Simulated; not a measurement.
Compare A (`[CH2]1[SiH2][SiH2][GeH2]1`) with its isomer B (`[CH3][GeH]1[SiH2][SiH2]1`).

Isolated molecules relaxed with PBE0-D4/def2-TZVP; ΔE leaves out vibrations. CBS: MP2 limit from def2 TZ/QZ plus the TZ coupled-cluster correction, frozen cores. DFT in def2-TZVPP. B3LYP here is the variant with VWN-RPA as its local correlation; programs differ in this. For Ge outer-core shells are correlated without core-valence functions, which leaves a few kJ/mol of doubt a bond. Scalar relativity is left out up to krypton.

Which is lower in electronic energy at CCSD(T)/CBS, and by how much? (An estimate is asked.)

The program gave: A, by 12.4 kcal/mol.

Give E(B) − E(A) in kcal/mol with B3LYP, HF/def2-TZVPP, PBE0-D4, PBE-D4, B2PLYP, B3LYP-D4, ωB97M-V. (Estimate.)

The program gave: B3LYP 10.7, HF/def2-TZVPP 14.2, PBE0-D4 11.2, PBE-D4 9.8, B2PLYP 11.9, B3LYP-D4 11.9, ωB97M-V 13.5. None reverses the order clearly.

Largest T1 diagnostic: 0.012.

From PBE to PBE0 (25 % exact exchange), in def2-TZVPP and without D4, E(B) − E(A) moves by +1.5 kcal/mol. The D4 term adds +1.2 kcal/mol with B3LYP and +0.6 kcal/mol with PBE0; it sums over pairs of atoms, weighted by their polarisabilities, and B3LYP, whose exchange is more repulsive, gets the larger term.

Wall times of runs on species here (12 atoms): PBE-D4/def2-TZVPP single point (2 runs), 3.2 to 3.5 s each; B3LYP-D4/def2-TZVPP single point (2 runs), 7 to 7.5 s each; PBE0-D4/def2-TZVP relaxation (2 runs), 35 to 90 s each; CCSD(T)/def2-TZVPP single point (2 runs), 3.8 to 4.1 min each. They ran on 4 threads of Arm Neoverse V1. The hosts were shared, so the times are rough. The program was a development build.
